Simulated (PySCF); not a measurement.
# A survey of ²⁹Si NMR shifts

[PySCF 2.14.0 with density-fitted response routines: geometry: GFN2-xTB; PBE0/pcSseg-1 with gauge-including orbitals; one computed conformer; no relativistic terms; fast rotation and ring inversion assumed for equivalent nuclei; in vacuum]

Shieldings were converted by a linear fit to measured shifts: ²⁹Si (scatter 8.9 ppm rms, 25.8 ppm with the 6 outliers that the fit left out vs TMS, solution or neat liquid). A few per cent of atoms miss by over 2 rms, more outside the fitted compound classes.

(1) Give the ²⁹Si shifts of `F[Si@H]1CC[SiH2]O1`, `CC(C)N1NCC[C@H]1[SiH3]`, `CCN1CC[C@@H](C)N1[SiH3]`, `C=CN(NC)[Si](C)(C)C`.

(2) Match the shifts -3.8, -18.7, -34.0, -61.2 ppm to `[SiH3]C([SiH3])CCS`, `CNN(C1CC1)[SiH](C)C`, `C[Si](C)(C)N1CCCN1`, `C[C@@H]1CO[SiH2]O[C@H]1C(F)(F)F`.

Results:

(1) 
```
                                  compound                                              environment  δ (ppm)
[F:1][Si@H:2]1[CH2:3][CH2:4][SiH2:5][O:6]1  Si2: silicon bonded to C, F, O, H, in a 5-membered ring     -6.4
[F:1][Si@H:2]1[CH2:3][CH2:4][SiH2:5][O:6]1   Si5: silicon bonded to C, O, 2 H, in a 5-membered ring    -10.7
                    CC(C)N1NCC[C@H]1[SiH3]                                 silicon bonded to C, 3 H    -64.4
                   CCN1CC[C@@H](C)N1[SiH3]                                 silicon bonded to N, 3 H    -56.0
                       C=CN(NC)[Si](C)(C)C                                 silicon bonded to 3 C, N      2.0
```

(2) -3.8: C[Si](C)(C)N1CCCN1 (silicon bonded to 3 C, N); -18.7: CNN(C1CC1)[SiH](C)C (silicon bonded to 2 C, N, H); -34.0: C[C@@H]1CO[SiH2]O[C@H]1C(F)(F)F (silicon bonded to 2 O, 2 H, in a 6-membered ring); -61.2: [SiH3]C([SiH3])CCS (silicon bonded to C, 3 H).

Timing: 8 timed runs behind this (PBE0/pcSseg-1 NMR shielding; inputs of 13 to 25 atoms) took 38 s to 3.6 min of wall time each (median 93 s), on one thread of various Arm Neoverse and Intel Xeon processors (where recorded). Some hosts were shared with other jobs.
